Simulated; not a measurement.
C2+, configuration [He] 2s2. Method: Dirac Kohn-Sham, PBE, spin-unpolarised, spherical densities, point nucleus; computed with a radial shooting solver on a logarithmic mesh with Libxc functionals.

Unscreened Slater integrals over Kohn-Sham orbitals (eV). Large and small components are both included. Empty in this configuration: 2p1/2.

integral          value
F0(2s1/2,2s1/2)  18.085
F0(2s1/2,1s1/2)  25.359
G0(2s1/2,1s1/2)  2.0450
F0(2s1/2,2p1/2)  18.361
G1(2s1/2,2p1/2)  11.278
F0(1s1/2,1s1/2)  95.051
F0(1s1/2,2p1/2)  26.173
G1(1s1/2,2p1/2)  3.1245
F0(2p1/2,2p1/2)  18.821

Run time: the calculation behind this took 0.05 s (wall time) on one thread of Arm Neoverse N1. The host was shared, so the time is rough.
